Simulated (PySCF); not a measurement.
At³⁺ (astatine, charge +3): MN15 calculation

Configuration: [Xe] 4f14 5d10 6s2 6p2, high-spin 3P determinant. Calculation: PySCF 2.14, in def2-SVP with the def2 core potential (60 electrons); a scalar-relativistic core potential.

| Property | Result |
| --- | --- |
| Total energy | -259.8473 hartree |
| One-electron energy | -427.7608 hartree |
| Hartree (Coulomb) energy | 185.8833 hartree |
| Exchange-correlation energy | -17.9697 hartree |
| ⟨S²⟩ | 2.0014 |
| ⟨L²⟩ | 2.004 |
| Sum of ⟨r⟩ | 26.67 bohr |
| Sum of ⟨r²⟩ | 40.22 bohr² |
| Traceless quadrupole moment −½Σ⟨3z² − r²⟩ along its main axis | 2.20 e·bohr² |
| Time after the integrals | 0.69 s of wall time on 1 thread of Neoverse-V2 (shared host) |

| shell | electrons | mean orbital energy (eV) | spread (eV) | rms radius, mean of both spins (bohr) |
| --- | --- | --- | --- | --- |
| 5s β | 1 | -216.64 | 0 | 0.849 |
| 5s α | 1 | -216.59 | 0 | 0.849 |
| 5p α | 3 | -149.20 | 0.830 | 0.964 |
| 5p β | 3 | -149.04 | 0.885 | 0.964 |
| 5d α | 5 | -71.796 | 0.771 | 1.20 |
| 5d β | 5 | -71.382 | 1.080 | 1.20 |
| 6s α | 1 | -51.312 | 0 | 1.95 |
| 6s β | 1 | -48.931 | 0 | 1.95 |
| 6p α | 2 | -35.199 | 0 | 2.37 |

Energies and moments cover only the electrons outside the core potential. Spin-orbit coupling is strong in this species (close to jj coupling), so the high-spin LS determinant is a model state, not a physical level.
